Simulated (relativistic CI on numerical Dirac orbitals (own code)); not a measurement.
## Inner-shell lines of Kr XIV

These numbers are calculated, not measured: Dirac-Coulomb-Breit CI, separate exchange-only KLI orbitals for each configuration, QED by a radiative potential, unscaled Slater integrals (own radial code, finite nucleus).

CI space (outside the closed core 1s2 2s2 3s2 3p6): 2p6.3d5, 2p5.3d6, 2p5.3d5.4s. Levels of other configurations are missing.

The table holds the strongest lines. The upper levels have an inner-shell vacancy. Auger decay, open to those above the ionisation limit, is not computed, and radiative decays to configurations outside the model are missing too. Absolute energies can be off by a few tenths of a per cent, and with unscaled integrals term splittings come out 10 to 25 % too wide, so close lines can change order. LS names give the leading component, which can be well under half, for lower levels too. Brackets number the levels in order of energy.

| λ (Å) | Upper | Lower | A (s⁻¹) | gA (s⁻¹) |
| --- | --- | --- | --- | --- |
| 7.63061 | 2p5.3d6 4H°_13/2 [66] | 2p6.3d5 4G_11/2 [3] | 1.09e+13 | 1.52e+14 |
| 7.62588 | 2p5.3d6 2G°_9/2 [142] | 2p6.3d5 2G_9/2 [32] | 2.65e+13 | 2.65e+14 |
| 7.62469 | 2p5.3d6 2I°_13/2 [94] | 2p6.3d5 2I_13/2 [14] | 3.15e+13 | 4.41e+14 |
| 7.61578 | 2p5.3d6 2F°_7/2 [111] | 2p6.3d5 2F_7/2 [17] | 2.50e+13 | 2.00e+14 |
| 7.61548 | 2p5.3d6 4G°_11/2 [84] | 2p6.3d5 4G_11/2 [3] | 2.95e+13 | 3.54e+14 |
| 7.61429 | 2p5.3d6 2G°_9/2 [124] | 2p6.3d5 2G_9/2 [26] | 1.47e+13 | 1.47e+14 |
| 7.61213 | 2p5.3d6 4G°_9/2 [87] | 2p6.3d5 4G_9/2 [5] | 1.44e+13 | 1.44e+14 |
| 7.61167 | 2p5.3d6 4G°_9/2 [87] | 2p6.3d5 4G_11/2 [3] | 2.13e+13 | 2.13e+14 |
| 7.61075 | 2p5.3d6 4F°_9/2 [115] | 2p6.3d5 4F_9/2 [18] | 1.40e+13 | 1.40e+14 |
| 7.61044 | 2p5.3d6 6P°_3/2 [49] | 2p6.3d5 6S_5/2 [1] | 4.01e+13 | 1.60e+14 |
| 7.60999 | 2p5.3d6 2I°_11/2 [108] | 2p6.3d5 2I_11/2 [13] | 3.67e+13 | 4.41e+14 |
| 7.59934 | 2p5.3d6 2F°_5/2 [149] | 2p6.3d5 2G_7/2 [33] | 2.24e+13 | 1.34e+14 |
| 7.59874 | 2p5.3d6 4F°_7/2 [99] | 2p6.3d5 4G_9/2 [5] | 2.84e+13 | 2.27e+14 |
| 7.59705 | 2p5.3d6 2H°_11/2 [120] | 2p6.3d5 2I_13/2 [14] | 3.99e+13 | 4.78e+14 |
| 7.5963 | 2p5.3d6 2F°_7/2 [150] | 2p6.3d5 2G_9/2 [32] | 3.37e+13 | 2.69e+14 |
| 7.59578 | 2p5.3d6 2F°_7/2 [136] | 2p6.3d5 2H_9/2 [21] | 2.19e+13 | 1.75e+14 |
| 7.59453 | 2p5.3d6 2G°_9/2 [138] | 2p6.3d5 2H_11/2 [23] | 3.34e+13 | 3.34e+14 |
| 7.58319 | 2p5.3d6 2H°_9/2 [132] | 2p6.3d5 2I_11/2 [13] | 2.77e+13 | 2.77e+14 |
| 7.41209 | 2p5.3d6 2F°_7/2 [214] | 2p6.3d5 2D_5/2 [36] | 1.91e+13 | 1.53e+14 |
| 7.40782 | 2p5.3d6 2I°_13/2 [166] | 2p6.3d5 2I_13/2 [14] | 1.00e+13 | 1.40e+14 |
| 7.40731 | 2p5.3d6 4F°_9/2 [159] | 2p6.3d5 4G_11/2 [3] | 2.14e+13 | 2.14e+14 |
| 7.39964 | 2p5.3d6 2G°_9/2 [206] | 2p6.3d5 2G_9/2 [32] | 1.83e+13 | 1.83e+14 |
| 7.39421 | 2p5.3d6 4G°_11/2 [188] | 2p6.3d5 2H_11/2 [23] | 1.20e+13 | 1.44e+14 |
| 7.39394 | 2p5.3d6 2K°_13/2 [177] | 2p6.3d5 2I_13/2 [14] | 1.41e+13 | 1.97e+14 |
| 7.39204 | 2p5.3d6 2G°_9/2 [192] | 2p6.3d5 2G_9/2 [26] | 1.30e+13 | 1.30e+14 |
| 7.38845 | 2p5.3d6 2H°_9/2 [190] | 2p6.3d5 2H_9/2 [21] | 1.38e+13 | 1.38e+14 |
| 7.38834 | 2p5.3d6 2G°_9/2 [192] | 2p6.3d5 2H_11/2 [23] | 1.87e+13 | 1.87e+14 |
| 7.38095 | 2p5.3d6 2H°_11/2 [195] | 2p6.3d5 2H_11/2 [23] | 1.90e+13 | 2.29e+14 |
| 7.37712 | 2p5.3d6 4G°_11/2 [188] | 2p6.3d5 2I_13/2 [14] | 2.98e+13 | 3.58e+14 |
| 7.37672 | 2p5.3d6 2G°_7/2 [200] | 2p6.3d5 2G_9/2 [26] | 2.33e+13 | 1.86e+14 |
| 7.37435 | 2p5.3d6 2F°_7/2 [214] | 2p6.3d5 2G_9/2 [32] | 1.80e+13 | 1.44e+14 |
| 7.37354 | 2p5.3d6 2H°_9/2 [190] | 2p6.3d5 2I_11/2 [13] | 1.59e+13 | 1.59e+14 |
| 7.36807 | 2p5.3d6 2G°_9/2 [183] | 2p6.3d5 4G_11/2 [3] | 1.36e+13 | 1.36e+14 |
| 7.36392 | 2p5.3d6 2H°_11/2 [195] | 2p6.3d5 2I_13/2 [14] | 1.72e+13 | 2.07e+14 |
| 7.35816 | 2p5.3d6 2F°_5/2 [215] | 2p6.3d5 2G_7/2 [33] | 2.67e+13 | 1.60e+14 |

The calculation behind this took 1.3 s of wall time on one thread (processor not recorded).
